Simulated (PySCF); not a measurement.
**Bonding in InMe2(trop)**

Compound: InMe2(trop), C9H11InO2.
Structure used (PBE0-D3(BJ)/def2-SVP), in Å, numbered top down from 1:
```xyz
23
C9H11InO2 angstrom
In     1.7451    0.0548    1.6085
C      0.8799    0.0659    3.5749
H     -0.0571    0.6403    3.5455
H      1.5523    0.5106    4.3216
H      0.6496   -0.9670    3.8754
C      3.6720    0.0614    0.6596
H      3.6652   -0.6730   -0.1587
H      4.4805   -0.1872    1.3608
H      3.8615    1.0582    0.2351
O      0.4476    1.3235    0.3651
C     -0.3916    0.7352   -0.3892
C     -1.2564    1.5232   -1.1810
C     -2.2545    1.1783   -2.0829
C     -2.7056   -0.0782   -2.4807
C     -2.2247   -1.3070   -2.0338
C     -1.2197   -1.5913   -1.1187
C     -0.3757   -0.7515   -0.3583
O      0.4738   -1.2890    0.4216
H     -1.0809    2.5924   -1.0317
H     -2.7605    2.0301   -2.5488
H     -3.5152   -0.1024   -3.2142
H     -2.7094   -2.1886   -2.4655
H     -1.0188   -2.6490   -0.9262
```

Bond orders from the PBE0/pcSseg-1 (def2-TZVP on In) density (PySCF). Geometry: PBE0-D3(BJ)/def2-SVP, one conformer, isolated molecule. Atoms past krypton carry effective core potentials; spin–orbit coupling is left out.

Task: Give the Mayer order of every bond between heavy atoms, beside its length.

Result: 
```
   bond  length (Å)  Mayer order
 In1–C2       2.148        0.981
 In1–C6       2.148        0.980
In1–O10       2.200        0.397
In1–O18       2.198        0.397
O10–C11       1.273        1.280
C11–C12       1.413        1.344
C11–C17       1.487        1.015
C12–C13       1.389        1.461
C13–C14       1.393        1.418
C14–C15       1.393        1.417
C15–C16       1.389        1.461
C16–C17       1.413        1.344
C17–O18       1.272        1.279
```

Bonds between the same two heavy elements. C–In: all 2 within 0.02 of one another (0.980 to 0.981). In–O: all 2 within 0.02 of one another (0.397 to 0.397). C–O: all 2 within 0.02 of one another (1.279 to 1.280). C–C: lowest C11–C17 (1.015, 1.487 Å), highest C12–C13 and C15–C16 (1.461, 1.389 Å). Bonds named together lie within 0.004.

Task: And the bonds to hydrogen?

Result: C–H: 0.92 to 0.94 (11 bonds).

Task: Sum the orders of all bonds at each heavy atom with more than one neighbour.

Result: In1 2.755, C2 3.789, C6 3.788, O10 1.677, C11 3.639, C12 3.729, C13 3.814, C14 3.779, C15 3.813, C16 3.729, C17 3.638, O18 1.676. Orders between atoms that aren't bonded are not in these sums.

For a closed shell the Mayer order of atoms A and B is Σ (PS)μν (PS)νμ over the basis functions μ on A and ν on B, with P the density and S the overlap matrix.

The PBE0/pcSseg-1 In:def2-TZVP NMR shielding run behind this (23 atoms in its input) took 43 s of wall time on 2 threads of AMD EPYC 9R45, with a peak memory of 2.5 GiB. The host was shared with other jobs, which can slow a run.
